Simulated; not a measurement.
Neutral mendelevium inside a hard spherical wall (all orbitals vanish at R), configuration held at [Rn] 5f13 7s2 and not refilled when levels cross. Calculated with a radial shooting solver on a logarithmic mesh with Libxc functionals: scalar-relativistic Kohn-Sham, LDA (Slater exchange, Perdew-Wang correlation), spin-polarised, spherical densities, finite nucleus; open shells are filled with parallel spins first (spin-orbit coupling, left out, can overturn this in heavy ions); Fermi nuclear charge, rms radius 5.89 fm (estimated from 0.836 A^(1/3) + 0.57 fm). Eigenvalues in eV for spin up, with the zero of energy where the potential of the charges vanishes at infinity; a dash marks a level that is unbound or too diffuse for the functional's potential to be trusted. A positive occupied level is held by the wall or, in an anion where self-interaction has pushed it up, behind a barrier. The pressure on the wall is -dE/dV.

R (bohr),E (hartree),kinetic (hartree),e(6s),e(6p),e(5f),e(7s),"e(7p, empty)","e(6d, empty)",pressure (GPa)
free,-35591.4248,43712.552,-62.241,-25.698,-5.855,-4.307,-0.875,-0.581,0
20,-35591.4248,43712.552,-62.241,-25.698,-5.855,-4.307,-0.874,-0.581,< 0.0001
15,-35591.4248,43712.552,-62.240,-25.697,-5.854,-4.307,-0.853,-0.574,< 0.0001
12,-35591.4247,43712.554,-62.225,-25.683,-5.840,-4.295,-0.759,-0.539,0.00265
10,-35591.4235,43712.567,-62.150,-25.609,-5.765,-4.232,-0.502,-0.426,0.0315
8,-35591.4147,43712.639,-61.801,-25.266,-5.421,-3.901,0.385,0.008,0.377
4,-35590.7030,43715.996,-55.461,-19.341,1.053,7.911,21.321,8.763,137
3.5,-35589.9884,43719.214,-51.869,-15.918,4.947,16.924,35.148,14.170,402
3,-35588.2665,43726.767,-45.294,-9.170,12.339,35.419,61.378,24.574,1390
2.5,-35583.5358,43746.301,-32.059,6.002,27.432,77.221,115.98,47.104,5840

Time and hardware: 10 timed runs behind this took 0.3 to 0.39 s of wall time each (median 0.36 s), on one thread (processor not recorded).
